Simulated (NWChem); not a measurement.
```json
[
 {"": "A", "SMILES": "[Be]([Br])[OH]", "formula": "BeHOBr", "geometry optimised at": "PBE0/def2-SVP"},
 {"": "B", "SMILES": "[OH][Be][I]", "formula": "BeHOI", "geometry optimised at": "PBE0/def2-SVP"},
 {"": "C", "SMILES": "[OH][Be][Cl]", "formula": "BeHOCl", "geometry optimised at": "PBE0/def2-SVP"},
 {"": "D", "SMILES": "[SiH3][SbH2]", "formula": "SiSbH5", "geometry optimised at": "PBE0/def2-SVP"}
]
```

**Question.** Rank by lowest singlet excitation energy, lowest first, as NWChem gives it at CAM-B3LYP/def2-SVPD, TDA; def2 core potentials past Kr. Flexible species stand in one conformer each, which need not be the lowest.

**Answer.** D (5.79 eV), B (6.19 eV), A (7.03 eV), C (7.61 eV)
